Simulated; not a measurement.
In(CNMe)H3 (C2H6InN). Charge 0, multiplicity 1. Geometry PBE-D4/def2-SVP.

```xyz
10

C     0.1555    0.1786   -0.0567
C    -1.5047   -1.7163    0.5379
In    1.6979    1.9365   -0.6068
N    -0.5986   -0.6822    0.2134
H    -2.4642   -1.5581    0.0065
H    -1.6936   -1.7239    1.6298
H    -1.0828   -2.6960    0.2375
H     3.0320    1.3508    0.3670
H     0.7284    3.2611    0.0067
H     1.7303    1.6495   -2.3353
```

In the def2 sets In takes a core potential; there is no spin–orbit coupling. Another isomer (singlet) lies 0.89 eV lower at PBE0-D4/def2-TZVP; other spin states weren't run for this one.

Estimate the orbital energies around the gap (eV) with PBE-D4/def2-TZVP, r2SCAN-D4/def2-TZVP, PBE0-D4/def2-SVP, BHLYP-D4/def2-TZVP, ωB97M-V/def2-TZVP.


```tsv
orbital	PBE-D4/def2-TZVP	r2SCAN-D4/def2-TZVP	PBE0-D4/def2-SVP	BHLYP-D4/def2-TZVP	ωB97M-V/def2-TZVP
HOMO−5	-10.84	-11.29	-12.48	-14.15	-15.23
HOMO−4	-9.44	-9.74	-10.87	-12.11	-13.20
HOMO−3	-9.44	-9.74	-10.87	-12.11	-13.20
HOMO−2	-8.03	-8.41	-9.32	-10.76	-11.83
HOMO−1	-6.00	-6.28	-7.08	-8.26	-9.35
HOMO	-6.00	-6.28	-7.08	-8.26	-9.35
LUMO	-1.86	-1.65	-0.73	0.31	1.30
LUMO+1	-1.86	-1.65	-0.73	0.31	1.30
LUMO+2	-0.50	0.18	0.68	0.72	1.35
LUMO+3	0.00	0.64	1.18	1.29	2.01
LUMO+4	0.69	1.12	2.28	2.14	2.39
LUMO+5	1.25	1.99	2.65	2.14	2.39
```

Wall time of the runs with 10 atoms in the input: PBE0-D4/def2-SVP single point, 1.6 s; PBE-D4/def2-TZVP single point, 3.1 s; BHLYP-D4/def2-TZVP single point, 3.6 s; r2SCAN-D4/def2-TZVP single point, 5.5 s; wB97M-V/def2-TZVP single point, 12 s. They ran on 2 threads of Arm Neoverse V1. This isn't a like-for-like benchmark. The hosts were shared with other jobs. The program was a development build.
